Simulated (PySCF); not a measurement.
**Field gradients at the hydrogen positions**

C11H12.
Structure used (PBE0-D3(BJ)/def2-SVP), in Å, numbered top down from 1:
```xyz
23
C11H12 angstrom
C      2.832    1.994    0.864
C      3.456    0.805    0.924
C      2.846   -0.432    0.601
C      2.320   -1.499    0.324
C      1.698   -2.722    0.001
C      0.394   -2.843   -0.363
C     -0.510   -1.760   -0.461
C     -1.281   -0.822   -0.544
C     -2.171    0.335   -0.610
C     -1.382    1.637   -0.448
C     -3.299    0.224    0.421
H      3.357    2.914    1.127
H      1.787    2.071    0.552
H      4.506    0.764    1.240
H      2.311   -3.628    0.048
H      0.012   -3.842   -0.596
H     -2.631    0.335   -1.616
H     -0.582    1.713   -1.199
H     -0.918    1.681    0.550
H     -2.047    2.506   -0.558
H     -3.872   -0.705    0.286
H     -2.889    0.225    1.442
H     -3.989    1.075    0.325
```

Level: PBE0/pcSseg-1 (PySCF, non-relativistic); Q(2H) = 0.00286 b; rigid geometry, the same for H and D, with no vibrational averaging.

Question: Rank these positions by the coupling χzz of a deuteron there, largest first.
A. H22 (methyl hydrogen)
B. H12 (vinylic hydrogen)
C. H17 (methine hydrogen)
D. H14 (vinylic hydrogen)

Answer: B (206 kHz), D (199 kHz), A (195 kHz), C (186 kHz).

Q: What are Vzz, η and χzz (234.96 MHz × Q × Vzz) at all hydrogens?

A: 
```
atom  bonded to  bond length (Å)  Vzz (au)     η  χzz (kHz)
 H12         C1            1.092    0.3068  0.05        206
 H13         C1            1.093    0.3043  0.05        205
 H14         C2            1.097    0.2960  0.07        199
 H15         C5            1.095    0.2993  0.08        201
 H16         C6            1.095    0.2988  0.08        201
 H17         C9            1.106    0.2761  0.01        186
 H18        C10            1.099    0.2918  0.03        196
 H19        C10            1.101    0.2893  0.03        194
 H20        C10            1.101    0.2914  0.03        196
 H21        C11            1.099    0.2926  0.03        197
 H22        C11            1.101    0.2896  0.03        195
 H23        C11            1.101    0.2913  0.03        196
```

Q: How does χzz go with the bond length over the 12 C–H bonds?

A: A straight-line fit has a slope of -13.3 kHz for each 0.01 Å, with a correlation coefficient of -0.98, over lengths from 1.092 to 1.106 Å. The longer bonds have the smaller couplings here.

Q: A static deuteron (I = 1) shows a doublet split by (3/2)χ, (3/4)χ(1 + η) and (3/4)χ(1 − η) with the field along z, y and x of the gradient. What are these for H20?

A: With |χ| = 195.8 kHz and η = 0.031: 294, 151 and 142 kHz, to first order and without motion.

Geometry: PBE0-D3(BJ)/def2-SVP; no solvent, vibrations or thermal averaging. These gradients aren't converged with respect to the basis.

Cost: the PBE0/pcSseg-1 NMR shielding run behind this (23 atoms in its input) took 61 s of wall time on 2 threads of Intel Xeon Platinum 8259CL, with a peak memory of 1.9 GiB. The host was shared, so the time is rough.
